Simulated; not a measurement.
Two structures of CH11N3Si, closed shell, reached by relaxing down either side of one saddle point (PBE0-D4/def2-TZVP). Energies are electronic, without zero-point energy. Basis: def2-TZVPP and def2-QZVPP; cores frozen in the correlated methods. Extrapolation: Hartree–Fock as exp(−7.88 √X), correlation as X^−2.97. First:

Si1  (0.292, 1.338, -1.294)
N2  (0.611, -0.326, -1.149)
H3  (-0.224, 1.721, 0.058)
H4  (1.439, 2.247, -1.598)
N5  (-0.765, 1.600, -2.619)
H6  (1.038, -2.260, 1.991)
N7  (0.742, -1.320, 1.761)
C8  (-0.668, -1.129, 2.072)
H9  (0.787, -0.742, -0.236)
H10  (1.017, -0.849, -1.907)
H11  (-1.660, 1.141, -2.670)
H12  (-0.768, 2.484, -3.101)
H13  (1.317, -0.689, 2.306)
H14  (-0.959, -0.112, 1.804)
H15  (-1.266, -1.805, 1.457)
H16  (-0.933, -1.297, 3.124)
(Å)

Second:

Si1  (-0.753, 1.216, -0.067)
N2  (0.846, -1.562, -1.725)
H3  (-2.039, 0.454, -0.098)
H4  (-1.071, 2.599, 0.401)
N5  (0.102, 1.407, -1.525)
H6  (0.744, -1.302, -0.746)
N7  (0.231, 0.257, 0.981)
C8  (-0.284, -0.406, 2.161)
H9  (0.204, -2.321, -1.910)
H10  (1.783, -1.923, -1.852)
H11  (0.379, 0.580, -2.043)
H12  (-0.017, 2.226, -2.096)
H13  (1.184, 0.575, 1.091)
H14  (-0.340, 0.243, 3.045)
H15  (-1.295, -0.768, 1.959)
H16  (0.327, -1.275, 2.424)
(Å)

Problem. Which bonds change from the first to the second?

Solution. SiN₂H₆ ([NH2][SiH2][NH2]) + CH₅N ([CH3][NH2]) → CH₈N₂Si ([CH3][NH][SiH2][NH2]) + NH₃; bonds formed: Si1–N7, N2–H6; bonds broken: Si1–N2, H6–N7.

Problem. Give the saddle point's structure and its height above each. (An estimate is asked for; the value comes from the calculation.)

Solution. The calculation gives: 29.55 kcal/mol above the first and 30.31 kcal/mol above the second (CCSD(T) at an estimated basis limit (MP2 extrapolated from triple and quadruple zeta, plus CCSD(T) − MP2 in triple zeta)).
```xyz
16
angstrom
Si -0.4680 0.5222 -0.5284
N 0.3529 -1.1709 -1.2370
H -1.7872 -0.1906 -0.5395
H -0.9006 1.7656 0.2537
N 0.2868 1.4341 -1.7722
H 0.6601 -1.0803 0.0729
N 0.5011 -0.1973 0.9294
C -0.2433 -0.4226 2.1594
H -0.3021 -1.8660 -1.5686
H 1.1514 -1.1534 -1.8591
H 0.5947 1.0442 -2.6463
H 0.1628 2.4323 -1.8008
H 1.3377 0.3496 1.1039
H -0.7170 0.4991 2.5119
H -1.0320 -1.1533 1.9721
H 0.4027 -0.8130 2.9486
```

No T1 diagnostic of these runs exceeds 0.010.

Labels in which every atom is bracketed show which atoms are joined, not bond orders.

For scale, one of the runs: CCSD(T)/def2-TZVPP, 320 basis functions, launched by `dft run in.yaml --threads 8 --pin off --events-out ev --progress --plain --max-ram 19148MiB`. Time: 4.5 min of wall clock on 8 CPU threads of an Arm Neoverse V2; the host was shared. Peak host memory: 13 GiB.
